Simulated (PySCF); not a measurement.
Cartesian coordinates in Å; atom numbers follow the order of the lines, from 1:
```xyz
19

Ru    0.0794    0.2184   -0.4060
C     0.3300   -1.1873    1.3306
C    -0.9905   -0.6305    1.3809
C    -0.8704    0.7737    1.5350
C     0.5258    1.1058    1.5510
C     1.2586   -0.1218    1.4567
H     0.5752   -2.2445    1.2349
H    -1.9225   -1.1920    1.3229
H    -1.6961    1.4804    1.6239
H     0.9501    2.0990    1.6946
H     2.3447   -0.2190    1.4740
C     1.6445    0.5428   -1.4220
O     2.6044    0.7362   -1.9952
C    -0.7500    1.6585   -1.3151
O    -1.2573    2.5397   -1.8185
C    -0.0900   -1.5175   -1.7879
C    -1.2212   -0.9993   -1.7345
H     0.6938   -2.2014   -2.0893
H    -2.2713   -0.8476   -1.9515
```

Total charge +1.

Geometry: PBE0-D3(BJ)/def2-SVP; GIAO shifts from PySCF 2.14, gas phase, scalar relativity only through the core potential, averaged over equivalent atoms.

At wB97X-D/pcSseg-1 (def2-TZVP on Ru) (262 basis functions, 2.4 min wall time on 1 thread of an Intel Xeon, shared host):
| atoms | δ (ppm) |
| --- | --- |
| C12/C14 | 219.5 |
| C2/C3/C4/C5/C6 | 96.7 |
| C16/C17 | 56.2 |
| H7/H8/H9/H10/H11 | 5.55 |
| H18/H19 | 4.31 |
| O13/O15 | 443.7 |

Chemical shifts δ = σref − σ; 13C (σ = 184.54 ppm), 1H (σ = 31.38 ppm) vs TMS; 17O (σ = 333.19 ppm) against H2O, all at this level.

Predict the values at PBE0/pcSseg-1 (def2-TZVP on Ru) on the same geometry.

Results:


| atoms | δ at PBE0/pcSseg-1 (def2-TZVP on Ru) | change |
| --- | --- | --- |
| C12/C14 | 216.8 | -2.7 |
| C2/C3/C4/C5/C6 | 97.2 | +0.5 |
| C16/C17 | 57.5 | +1.3 |
| H7/H8/H9/H10/H11 | 5.61 | +0.06 |
| H18/H19 | 4.38 | +0.07 |
| O13/O15 | 441.6 | -2.1 |

Scale: 13C (σref 184.41), 1H (σref 31.27) against TMS; H2O for 17O (σref 334.56) (reference shieldings calculated alike).

The largest change is at C12/C14 (carbon bonded to O, Ru). Cost: 262 basis functions, 2.7 min wall time on 1 thread of an Intel Xeon, shared host. The order of the carbon signals is the same at both levels.

Ru is described by an effective core potential, so it has no shielding of its own here; spin–orbit effects on the atoms bonded to it, which can be large, are absent, and the values of these neighbours are rough. The averaged C atoms aren't alike in the static structure (σ from 83 to 104 ppm); the average presumes fast exchange among these sites. Unscaled 17O shifts of doubly bonded oxygen tend to come out too high, by tens of ppm or more. Experimental scales use liquid or dissolved standards, which lie at an offset from isolated H2O (liquid H2O: subtract about 36 ppm).
